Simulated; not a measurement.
A set of 12 reactions (redistribution), with CCSD(T)/CBS values in kJ/mol:

| reaction | ΔE |
| --- | --- |
| `C[S][AlH][CH2]F` + `[CH3][Ge]([OH])([F])[F]` → `[OH][AlH][CH2]F` + `C[S][Ge]([CH3])([F])[F]` | -27.0 |
| `[CH3][Al]([CH3])[CH2]O` + `F[SiH3]` → `[CH3][AlH][CH3]` + `OC[SiH2]F` | -9.5 |
| `[F][Hf]([F])([Cl])[Cl]` + `CC(C)[NH][Zr]([F])([F])[NH]C(C)C` → `CC(C)[NH][Hf]([F])([Cl])[Cl]` + `CC(C)[NH][Zr]([F])([F])[F]` | -13.9 |
| `[NH2][Y]([NH2])[NH2]` + `[OH][Ti]([OH])([F])[Cl]` → `[NH2][Y]([NH2])[OH]` + `[NH2][Ti]([OH])([F])[Cl]` | -31.9 |
| `[NH2][Mo](=[O])([F])=[S]` + `C=C(C)S[SiH3]` → `[CH3][Mo](=[O])([F])=[S]` + `C=C(N)S[SiH3]` | 86.8 |
| `C[CH](C)[SnH3]` + `N[SiH2]O[SiH3]` → `N[SiH2][O][SnH3]` + `CC(C)[SiH3]` | 51.9 |
| `[F][AlH][F]` + `[CH3][AlH][SiH2][SeH]` → `[CH3][AlH][AlH][F]` + `F[SiH2][SeH]` | 62.1 |
| `F[Si]1(F)CO1` + `C[O][Mo](=[O])([OH])([Cl])[Cl]` → `CO[Si]1(F)CO1` + `[O]=[Mo]([OH])([F])([Cl])[Cl]` | 61.4 |
| `NB(N)O[SiH3]` + `C[CH2][GeH2][CH3]` → `C[CH2][GeH2][SiH3]` + `COB(N)N` | 161.8 |
| `C[Si](F)(F)[SnH3]` + `B[SiH](C)Cl` → `B[SiH](Cl)[SnH3]` + `C[Si](C)(F)F` | -33.4 |
| `C=[CH][AlH][NH2]` + `F[SiH2]C[SiH3]` → `C=[CH][AlH][CH2][SiH3]` + `N[SiH2]F` | 20.6 |
| `OB(Br)Br` + `O[SiH2][SiH3]` → `OB(O)Br` + `[SiH3][SiH2]Br` | -72.5 |

Calculated with an electronic-structure code (gas phase, PBE0-D4/def2-TZVP geometries, no zero-point term in ΔE). CBS: MP2 limit from def2 TZ/QZ plus the TZ coupled-cluster correction, frozen cores. This one scheme is used for every species. Functionals use def2-TZVPP. B3LYP here is the variant with VWN-RPA as its local correlation; programs differ in this. def2 core potentials past Kr. For Br, Ge, Hf, Mo, Se, Sn, Ti, Y, Zr outer-core shells are correlated without core-valence functions, which leaves a few kJ/mol of doubt a bond. Scalar relativity is left out up to krypton. One conformer a species, not always the lowest.

Give the mean, mean absolute and largest difference (level minus CCSD(T)/CBS, kJ/mol) for: PBE0-D4, B3LYP-D4, ωB97X-V, ωB97M-V, B2PLYP, PBE, B3LYP, SCS-MP2/def2-TZVPP, CCSD/def2-TZVPP, CCSD(T)/def2-TZVPP, MP2/def2-QZVPP, SCS-MP2/def2-QZVPP, HF/CBS(def2), MP2/CBS(def2). (Best estimate.)

The calculation gave: 
| level | mean | mean absolute | largest |
| --- | --- | --- | --- |
| PBE0-D4 | -4.3 | 5.5 | -18.1 |
| B3LYP-D4 | -1.4 | 3.3 | -10.8 |
| ωB97X-V | -2.0 | 5.3 | -16.2 |
| ωB97M-V | -2.6 | 3.2 | -14.8 |
| B2PLYP | 0.3 | 2.0 | 5.1 |
| PBE | -5.6 | 7.3 | -26.5 |
| B3LYP | -1.6 | 4.7 | -15.6 |
| SCS-MP2/def2-TZVPP | 2.7 | 3.2 | 9.5 |
| CCSD/def2-TZVPP | 0.9 | 3.1 | 10.8 |
| CCSD(T)/def2-TZVPP | 0.9 | 1.1 | 3.6 |
| MP2/def2-QZVPP | 2.2 | 4.8 | 12.1 |
| SCS-MP2/def2-QZVPP | 2.4 | 3.0 | 10.9 |
| HF/CBS(def2) | 2.5 | 13.3 | 62.0 |
| MP2/CBS(def2) | 1.8 | 4.9 | 11.9 |

The largest T1 diagnostic in the set is 0.025, for `[CH3][Mo](=[O])([F])=[S]` (customary mark 0.02).

CCSD(T)/CBS is a level of theory with its own doubt, and the functionals carry their triple-zeta basis error, so these figures describe this set and don't rank the functionals.

Wall times of runs on species here (4 to 27 atoms): PBE0-D4/def2-TZVPP single point (48 runs), 0.55 to 8.5 s each on 2 to 10 threads, plus one NVIDIA H100 GPU for 6 of the runs; wB97X-V/def2-TZVPP single point (48 runs), 2 to 13 s each on 2 to 10 threads, plus one NVIDIA H100 GPU for 6 of the runs; wB97M-V/def2-TZVPP single point (48 runs), 2.7 to 20 s each on 2 to 10 threads, plus one NVIDIA H100 GPU for 6 of the runs; CCSD(T)/def2-QZVPP single point (2 runs), 11 to 13 s each on 2 threads, plus one NVIDIA H100 GPU for one of the runs; PBE0-D4/def2-TZVP relaxation (48 runs), 2.8 s to 5.3 min each on 2 to 10 threads, plus one NVIDIA H100 GPU for 7 of the runs; PBE0-D4/def2-TZVP vibrational analysis (38 runs), 7.5 s to 4.5 min each on 2 to 4 threads, plus one NVIDIA H100 GPU for 3 of the runs. They ran on various AMD EPYC, Arm Neoverse and Intel Xeon processors (where recorded). Some hosts and some GPUs were shared, and the program was a development build.
